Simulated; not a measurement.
Neutral copernicium, configuration [Rn] 5f14 6d10 7s2 (a chosen configuration; the ground configuration is not known). Calculated with a radial shooting solver on a logarithmic mesh with Libxc functionals: scalar-relativistic Kohn-Sham, SCAN, spin-unpolarised, spherical densities, finite nucleus; meta-GGA in the generalised Kohn-Sham scheme; Fermi nuclear charge, rms radius 6.07 fm (estimated from 0.836 A^(1/3) + 0.57 fm).

Normalised radial functions P(r) = r R(r), r in bohr:

```
   r/bohr * 5p, o 5d, + 6d (the largest magnitude, 1.58, reaches the edge; | marks zero, & curves that meet)
 0.001546                             &
 0.002112                             &*
 0.002885                             &*
 0.003941                             & *
 0.005385                             &  *
 0.007356                             &   *
  0.01005                             +o    *
  0.01362                             +o     *
  0.01861                             |+o      *
  0.02542                             |+  o    *
  0.03473                             | +   &
  0.04744                            *|  +      o
  0.06481                    *        |   +      o
  0.08855                 *           |  +     o
     0.12                         *   &
   0.1639                 o       +   |           *
    0.224              o          +   |               *
    0.306                           & +
    0.418     *                       |     +            o
   0.5711  *                          |     +                   o
   0.7802               *          +  |                 o
    1.057                 +       *   |      o
    1.445              +              *o
    1.973                 +           &
    2.696                      +      &
    3.683                          +  &
    5.032                            +&
    6.874                             &
```

5p: eigenvalue -496.37 eV, 3 radial nodes at r = 0.0455, 0.130, 0.300 bohr, <r> = 0.524 bohr, 90 % of the charge inside 0.740 bohr. 5d: eigenvalue -275.15 eV, 2 radial nodes at r = 0.120, 0.314 bohr, <r> = 0.591 bohr, 90 % of the charge inside 0.850 bohr. 6d: eigenvalue -8.353 eV, 3 radial nodes at r = 0.118, 0.301, 0.708 bohr, <r> = 1.75 bohr, 90 % of the charge inside 2.68 bohr.

Time and hardware: the run behind this took 0.18 s on one thread (processor not recorded).
